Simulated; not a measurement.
Gas-phase electronic energies from the program, PBE0-D4/def2-TZVP geometries. CCSD(T)/CBS adds triple-zeta CCSD(T) − MP2 to the extrapolated MP2 energy (def2 sets, frozen cores). This one scheme is used for every species. Functionals use def2-TZVPP. B3LYP here is the variant with VWN-RPA as its local correlation; programs differ in this. HSE06 is defined as in plane-wave codes. Each species was taken in one conformer, which may not be the lowest.

Consider the redistribution: `[NH2][Al]([F])[SiH3]` + `CB(C)N` → `[NH2][Al]([NH2])[F]` + `CB(C)[SiH3]`.

| level | ΔE (kJ/mol) | difference from CCSD(T)/CBS |
| --- | --- | --- |
| LDA (SPW92) | 96.1 | 19.5 |
| PBE-D4 | 89.2 | 12.6 |
| revPBE-D4 | 84.8 | 8.2 |
| BLYP-D4 | 80.3 | 3.7 |
| r2SCAN-D4 | 78.9 | 2.3 |
| B97M-V | 77.3 | 0.7 |
| PBE0-D4 | 86.0 | 9.4 |
| B3LYP-D4 | 79.3 | 2.7 |
| r2SCANh-D4 | 78.8 | 2.2 |
| r2SCAN0-D4 | 78.7 | 2.1 |
| HSE06-D4 | 86.2 | 9.6 |
| BHLYP-D4 | 77.1 | 0.5 |
| ωB97X-V | 79.2 | 2.6 |
| ωB97M-V | 78.1 | 1.5 |
| B2PLYP | 80.0 | 3.4 |
| PBE-QIDH | 82.1 | 5.5 |
| PBE | 91.2 | 14.6 |
| BLYP | 84.5 | 7.9 |
| r2SCAN | 79.4 | 2.8 |
| PBE0 | 87.7 | 11.1 |
| B3LYP | 82.5 | 5.9 |
| r2SCANh | 79.3 | 2.7 |
| r2SCAN0 | 79.3 | 2.7 |
| BHLYP | 79.4 | 2.8 |
| CAM-B3LYP | 81.4 | 4.8 |
| LC-ωPBE | 81.0 | 4.4 |
| RPA@PBE/def2-TZVPP | 81.2 | 4.6 |
| HF/def2-SVP | 86.5 | 9.9 |
| MP2/def2-SVP | 94.2 | 17.6 |
| CCSD(T)/def2-SVP | 98.5 | 21.9 |
| HF/def2-TZVPP | 73.7 | -2.9 |
| MP2/def2-TZVPP | 76.2 | -0.4 |
| SCS-MP2/def2-TZVPP | 75.4 | -1.2 |
| CCSD/def2-TZVPP | 78.2 | 1.6 |
| CCSD(T)/def2-TZVPP | 80.0 | 3.4 |
| HF/def2-QZVPP | 72.4 | -4.2 |
| MP2/def2-QZVPP | 73.8 | -2.8 |
| SCS-MP2/def2-QZVPP | 73.1 | -3.5 |
| HF/CBS(def2) | 72.2 | -4.4 |
| CCSD/CBS(def2) | 74.8 | -1.8 |
| CCSD(T)/CBS | 76.6 | 0 |

Largest T1 diagnostic among the species: 0.013.

At CCSD(T), def2-SVP lies +21.9 kJ/mol from the extrapolated value and def2-TZVPP +3.4 kJ/mol. Leaving LDA and LC-ωPBE aside and taking each functional with its dispersion term where it has one, the values spread over 12.1 kJ/mol, from BHLYP-D4 to PBE-D4. LDA lies +4.9 kJ/mol from PBE without D4.

CCSD(T)/CBS has its own doubt, a few kJ/mol and more with outer-core shells, so smaller differences from it don't rank the levels.

Wall times of runs on species here (8 to 13 atoms): revPBE-D4/def2-TZVPP single point (4 runs), 1.6 to 3 s each; BHLYP-D4/def2-TZVPP single point (4 runs), 2.2 to 5 s each; B3LYP-D4/def2-TZVPP single point (4 runs), 3.5 to 7 s each; r2SCAN0-D4/def2-TZVPP single point (4 runs), 3.6 to 7 s each; MP2/def2-QZVPP single point (3 runs), 18 to 28 s each; PBE0-D4/def2-TZVP vibrational analysis (4 runs), 1.8 to 3.2 min each. They ran on 2 to 4 threads of Arm Neoverse V2 (where recorded). Some hosts were shared, and the program was a development build.
